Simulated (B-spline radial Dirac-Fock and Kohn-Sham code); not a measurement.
Method: ΔSCF Dirac-Fock with Breit, self-energy and vacuum polarisation, finite nucleus, configuration average. Computed with a radial B-spline solver. Free neutral atoms.

Q: Order these X-ray lines by photon energy, lowest first.
A. Tc Lβ4
B. Eu Lα2
C. Pd Lγ1
D. Cs Lα2
E. Am Mγ
F. Ce Lβ4

A: A (2599.3 eV), C (3330.0 eV), E (3871.4 eV), D (4272.8 eV), F (5278.9 eV), B (5816.4 eV).
